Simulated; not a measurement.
Cd (SMILES [Cd]), singlet (core potentials on Cd).

Input for the program:
Input:
```yaml
crystal:
  periodic: [false, false, false]
  atoms:
    - {symbol: Cd, position_ang: [0.00000000, 0.00000000, 0.00000000]}
basis:
  gaussian:
    orbitals: def2-QZVP.json
hamiltonian:
  xc: pbe
```
The basis file holds def2-QZVP in the JSON format of the Basis Set Exchange.

Predict the total energy from PBE/def2-QZVP run with an electronic-structure code.

-167.7909 Eh

Predict the number of basis functions from PBE/def2-QZVP.

72
